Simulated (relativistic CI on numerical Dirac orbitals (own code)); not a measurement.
## Electric-dipole transitions in No40+

Calculated at this level of theory: Dirac-Coulomb-Breit CI, orbitals from a KLI potential per configuration, model QED, unscaled Slater integrals (own radial code, finite nucleus).

CI space (outside the closed core [Kr] 4d10): 4f14 5s2, 4f14 5s 5p, 4f14 5s 5d, 4f14 5s 5f, 4f14 5p 5d, 4f14 5s 5g, 4f13 5s2 5p, 4f13 5s2 5d, 4f14 5p2, 4f13 5p3, 4f13 5p2 5d, 4f14 5d2, 4f13 5p 5d2, 4f13 5d3, 4f14 5f2, 4f13 5p 5f2, 4f13 5d 5f2. Double excitations out of closed p, d and f shells are left out; levels of such configurations are missing from the list, as are those of other unlisted configurations, and high levels can miss mixing partners.

```tsv
λ vac (Å)	Lower	Upper	A (s⁻¹)	gf	Branching (%)
42.386	4f13 5s2 5p 3G_4 [10]	4f13 5s2 5d 3G°_4 [46]	1.35e+12	3.26e+00	56.7
42.441	4f13 5s2 5p 3D_3 [9]	4f13 5s2 5d 3F°_3 [44]	1.74e+12	3.29e+00	73.3
42.755	4f13 5s2 5p 3G_3 [13]	4f13 5s2 5d 3H°_4 [47]	2.26e+12	5.58e+00	97.1
42.800	4f13 5s2 5p 3G_4 [10]	4f13 5s2 5d 3H°_5 [42]	2.27e+12	6.87e+00	97.3
42.931	4f13 5p3 3G_5 [57]	4f13 5p2 5d 3H°_6 [149]	3.10e+12	1.11e+01	n/a
42.960	4f14 5p2 1D_2 [8]	4f14 5p 5d 3F°_3 [38]	1.66e+12	3.21e+00	43.9
42.981	4f13 5s2 5p 3D_3 [9]	4f13 5s2 5d 3P°_2 [41]	2.25e+12	3.12e+00	97.3
43.240	4f14 5p2 3P_0 [4]	4f14 5p 5d 3D°_1 [18]	2.95e+12	2.48e+00	95.2
43.291	4f14 5s 5p 3P°_1 [3]	4f14 5s 5d 3D_2 [12]	1.98e+12	2.78e+00	98.3
50.785	4f14 5s 5p 3P°_2 [5]	4f14 5p2 3P_2 [19]	1.20e+12	2.31e+00	45.5
51.666	4f14 5s2 1S_0 [1]	4f14 5s 5p 1P°_1 [6]	1.74e+12	2.09e+00	100.0
51.765	4f14 5s 5d 3D_2 [12]	4f14 5p 5d 3F°_3 [38]	1.56e+12	4.38e+00	41.3
53.558	4f14 5s 5p 1P°_1 [6]	4f14 5p2 3P_2 [19]	1.43e+12	3.07e+00	54.4
53.669	4f14 5s 5d 3D_3 [15]	4f14 5p 5d 3F°_4 [39]	1.42e+12	5.53e+00	99.9
70.352	4f14 5s 5d 3D_3 [15]	4f14 5s 5f 3F°_4 [33]	7.19e+11	4.80e+00	99.8
71.617	4f14 5s 5d 1D_2 [16]	4f14 5s 5f 1F°_3 [34]	7.15e+11	3.85e+00	80.0
72.232	4f14 5p2 3P_2 [19]	4f14 5p 5d 3D°_3 [43]	1.24e+12	6.81e+00	47.8
73.094	4f14 5s 5p 3P°_2 [5]	4f14 5s 5d 3D_3 [15]	6.47e+11	3.63e+00	100.0
73.289	4f13 5s2 5p 3G_5 [23]	4f13 5s2 5d 3H°_6 [51]	6.59e+11	6.90e+00	100.0
75.035	4f14 5p2 1D_2 [8]	4f14 5p 5d 3F°_3 [22]	4.65e+11	2.75e+00	88.3
```

Terms are leading LS components. Brackets give the number of a level in order of energy, since labels repeat. The list gives strong lines, with weight on those to low levels, without lines whose two gauges differ by over a factor of 2.5, among the lowest 200 of 3180 levels, so that lines to higher ones, which can be the strongest, are missing. Levels whose partners in the same complex of configurations lie outside the list can be far off, and so can their lines. Rates are taken at the computed energies, electric ones in the length gauge.

At this charge energies of transitions that change n are usually good to better than 1 %, and those within a shell (Δn = 0) to a few per cent.

LS names give the leading component of a level, which can be under half, so a name can repeat, a term be missing and a line seem to break the LS rules.

The run behind this took 4.4 s (wall time) on one thread of Arm Neoverse N1. The host was shared, so the time is rough.
